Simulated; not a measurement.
Reactions of CH10N2Si2, SMILES `N[SiH2]C[SiH2]N`.

Calculated with an electronic-structure code (gas phase, PBE0-D4/def2-TZVP geometries, no zero-point term in ΔE). CBS: MP2 limit from def2 TZ/QZ plus the TZ coupled-cluster correction, frozen cores. This one scheme is used for every species. Functionals use def2-TZVPP. Triplets are unrestricted, without spin–orbit coupling. For Ge, Se outer-core shells are correlated without core-valence functions, which leaves a few kJ/mol of doubt a bond. Scalar relativity is left out up to krypton. Each species was taken in one conformer, which may not be the lowest.

```tsv
reaction	MP2/CBS(def2) (kcal/mol)	B2PLYP (kcal/mol)
`N[SiH2]C[SiH2]N` → `[CH2]` (triplet) + `N[SiH2][SiH2]N`	125.8	117.6
`N[SiH2]C[SiH2]N` → `NC[SiH2]N` + `[SiH2]`	99.4	90.4
`N[SiH2]C[SiH2]N` + `NCN` → `NCN[SiH2]N` + `C[SiH2]N`	-12.1	-13.2
`N[SiH2]C[SiH2]N` + CH₃NH₂ → `CN[SiH2]N` + `C[SiH2]N`	-12.0	-13.3
`N[SiH2]C[SiH2]N` + `BS[SiH3]` → `B[SiH2]N` + `N[SiH2]CS[SiH3]`	47.0	45.0
`N[SiH2]C[SiH2]N` + HCl → `N[SiH2]C[SiH2]Cl` + NH₃	-12.5	-11.8
`N[SiH2]C[SiH2]N` + `OBCl` → `N[SiH2]B(O)Cl` + `C[SiH2]N`	11.3	8.9
`N[SiH2]C[SiH2]N` + H₂Se → `N[SiH2]C[SeH]` + `N[SiH3]`	13.5	13.0
`N[SiH2]C[SiH2]N` + `[NH2][GeH2][S]CF` → `N[SiH2][S][GeH2][NH2]` + `N[SiH2]CCF`	-17.6	-16.8
`N[SiH2]C[SiH2]N` + `C=NCF` → `C=N[SiH2]N` + `N[SiH2]CCF`	-5.8	-6.2
```

Question: Give the CCSD(T)/CBS values in the same order. (Estimate.)

Answer: Computed: 120.8, 92.8, -11.7, -11.7, 45.0, -11.8, 9.7, 13.8, -17.0, -5.3 kcal/mol.

Largest T1 diagnostic: 0.014, for `BS[SiH3]`.

Wall-clock times of runs on species here (2 to 15 atoms): PBE0-D4/def2-TZVPP single point (26 runs), 0.2 to 7.5 s each on 2 to 4 threads, plus one NVIDIA H100 GPU for 3 of the runs; PBE0-D4/def2-TZVP vibrational analysis (16 runs), 0.9 s to 2.3 min each on 2 to 4 threads. They ran on various AMD EPYC, Arm Neoverse and Intel Xeon processors (where recorded). Some hosts and some GPUs were shared with other jobs. The program was a development build.
